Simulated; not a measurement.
Isoelectronic series with 16 electrons, all held in the configuration [Ne] 3s2 3p4, which need not be the ground one along the series. Calculated with a radial shooting solver on a logarithmic mesh with Libxc functionals: scalar-relativistic Kohn-Sham, PBE, spin-polarised, spherical densities, point nucleus; open shells are filled with parallel spins first (spin-orbit coupling, left out, can overturn this in heavy ions). Total energies (hartree) and orbital eigenvalues (Ry):

ion,E (hartree),3p down,3p up,3s down
Ta57+,-12128.4289,-427.6435,-429.1889,-458.3036
W58+,-12503.3257,-442.2579,-443.8293,-474.4457
Re59+,-12885.2168,-457.1386,-458.7360,-490.9307
Os60+,-13274.1962,-472.2871,-473.9106,-507.7638
Ir61+,-13670.3614,-487.7048,-489.3546,-524.9505
Pt62+,-14073.8141,-503.3933,-505.0694,-542.4965
Au63+,-14484.6600,-519.3542,-521.0567,-560.4079
Hg64+,-14903.0091,-535.5890,-537.3180,-578.6908
Tl65+,-15328.9761,-552.0993,-553.8549,-597.3517
Pb66+,-15762.6802,-568.8869,-570.6692,-616.3975
Bi67+,-16204.2462,-585.9533,-587.7624,-635.8353
Po68+,-16653.8041,-603.3003,-605.1364,-655.6724
At69+,-17111.4897,-620.9297,-622.7928,-675.9167
Rn70+,-17577.4448,-638.8432,-640.7335,-696.5762
Fr71+,-18051.8182,-657.0427,-658.9602,-717.6596
Ra72+,-18534.7651,-675.5300,-677.4749,-739.1758
Ac73+,-19026.4486,-694.3069,-696.2794,-761.1342
Th74+,-19527.0395,-713.3755,-715.3756,-783.5447
Pa75+,-20036.7172,-732.7376,-734.7655,-806.4176

Run times: 19 timed runs behind this needed 0.15 to 0.16 s of wall time each (median 0.16 s), on one thread (processor not recorded).
